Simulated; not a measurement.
Starting geometry of a relaxation: Ge2H9Si2 (charge +1), drawn as [SiH3][GeH+][GeH2][SiH3].

```xyz
13

Ge    -1.0019    -1.2126     0.0199
Ge     1.2431    -0.9870    -0.4186
Si     2.1169     1.0705     0.1767
Si    -2.6196     0.3488     0.1063
H     -1.4982    -2.7465     0.3725
H      1.6145    -1.2120    -1.9259
H      2.0994    -2.0315     0.3488
H      1.3267     2.1728    -0.3674
H      3.4605     1.1612    -0.4281
H      2.3139     1.1775     1.6379
H     -3.1655     0.7434    -1.2123
H     -2.1158     1.5838     0.7714
H     -3.7740    -0.0682     0.9186
```
Charge +1, spin multiplicity 1.

### Question
Where does a relaxation with PBE0/def2-TZVP, restricted as run take it?

### Answer
After 53 energy evaluations the energy has fallen by 19.1 kcal/mol and the intended bonds are there. The end point (C1): minimum.

Final geometry:
```xyz
13

Ge    -0.8934    -0.8006     0.4677
Ge     1.2570    -0.9037    -0.6472
Si     2.5191     0.9505     0.2522
Si    -2.9778     0.2465    -0.1356
H     -0.9243    -1.4201     1.8820
H      0.9359    -0.7883    -2.1399
H      1.8093    -2.2786    -0.2552
H      1.7740     2.1884    -0.0706
H      3.8236     0.8736    -0.4429
H      2.6312     0.7365     1.7123
H     -2.8113     0.8570    -1.4694
H     -3.2094     1.2248     0.9531
H     -3.9339    -0.8858    -0.1065
```

Another start of this set ends 7.54 kcal/mol lower at this level (bonds 1 Ge–Ge, 5 Ge–H, 1 Ge–Si, 5 H–Si, 1 Si–Si; C1). Bonds are judged by distance (1.2 times the sum of covalent radii, 1.32 for bridging hydrogen, 1.5 where pieces are held stiffly; atoms across a flat four-ring of two O, N, S or halogen bridges, and doubly bridged s-block atoms, are not joined).

The first relaxation and Hessian took around 27 core-minutes (rough).
